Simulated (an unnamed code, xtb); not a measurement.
Final energies of C4H12Si (drawn as CCC[SiH2]C), multiplicity 1 in kcal/mol relative to the start "all coordinates scaled by 1.20", each level at its own relaxed geometry (xtb for GFN2-xTB, else the unnamed code in def2-TZVP; the unnamed code runs restricted). An optimiser finds the nearest stationary point, so a lower structure may exist.

The structure taken as zero, at PBE0/def2-TZVP:

```xyz
17

C     -2.3471     1.0698    -0.2517
C     -1.1452     0.3008     0.2741
C     -0.2109    -0.1807    -0.8337
Si     1.2747    -1.1671    -0.2394
C      2.3845    -0.1710     0.8955
H     -2.9440     0.4497    -0.9265
H     -2.9987     1.4024     0.5603
H     -2.0320     1.9550    -0.8114
H     -1.4918    -0.5589     0.8589
H     -0.5909     0.9349     0.9750
H      0.1531     0.6759    -1.4151
H     -0.7666    -0.8060    -1.5432
H      2.0614    -1.6263    -1.4208
H      0.7980    -2.3836     0.4824
H      2.7582     0.7236     0.3909
H      3.2466    -0.7639     1.2101
H      1.8507     0.1453     1.7949
```
Charge 0, spin multiplicity 1.

| start | ends at PBE0 as | GFN2-xTB | PBE | PBE0 |
|---|---|---|---|---|
| positions of C3 and Si4 exchanged | CC[SiH2]CC (C1) | 2.1 | 2.8 | 2.9 |
| all coordinates scaled by 1.20 | same bonds (C1) | 0.0 | 0.0 | 0.0 |
